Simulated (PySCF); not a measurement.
C₅H₇ (SMILES [CH]1CC12CC2), doublet, geometry from GFN2-xTB, with bond 9-4 at 3.0 times its length.

PySCF was given this input:
```python
from pyscf import gto, scf, dft

mol = gto.Mole()
mol.atom = '''
    C    -0.00592064    0.06255727    0.04919876
    C     0.05276925    0.74146840    1.29776337
    C    -0.04143606   -0.73565075    1.32173897
    C     0.71684363    0.01914460   -1.25871358
    C    -0.78709602    0.06699964   -1.21998696
    H     0.71989492    1.44391333    1.74538562
    H    -0.98300469   -1.19090749    1.60534724
    H     0.81949464   -1.32985821    1.61492175
    H     2.14397354   -2.76989906   -2.09334052
    H     1.25302117    0.90112219   -1.57731201
    H    -1.33584518   -0.82610055   -1.48128458
    H    -1.27707539    0.98525249   -1.51013864
'''
mol.basis = 'sto-3g'
mol.spin = 1
mol.verbose = 3
mol.build()

mf = dft.UKS(mol)
mf.xc = 'pbe'
mf.kernel()
mo_i, mo_e, stable_i, stable_e = mf.stability(internal=True, external=False, return_status=True, nroots=6, tol=1e-6)
print('internally stable:', stable_i, ' externally stable:', stable_e)
if not stable_i:
    umf = mf.copy()
    umf.scf_summary = {}
    umf.kernel(umf.make_rdm1(mo_i, mf.mo_occ))
```

Estimate the number of basis functions that PBE/STO-3G in PySCF returns for this input.

32

Predict the <S^2> of the first SCF solution, before the stability analysis, from PBE/STO-3G.

0.750

What nuclear repulsion energy does PBE/STO-3G give?

157.8442 Eh

What is the computed Mulliken (on the basis functions themselves) charges in atom order (PBE/STO-3G)?

C1 -0.04, C2 -0.09, C3 -0.17, C4 -0.11, C5 -0.17, H6 0.10, H7 0.10, H8 0.09, H9 0.00, H10 0.08, H11 0.11, H12 0.09

These charges and the <S^2> above belong to the first SCF solution (-191.7343 Eh), which is internally unstable. Following the instability leads to a lower, spin-contaminated state at -191.7455 Eh with <S^2> = 1.479.

Roughly what does it cost on one core?

very roughly 50 core-seconds.
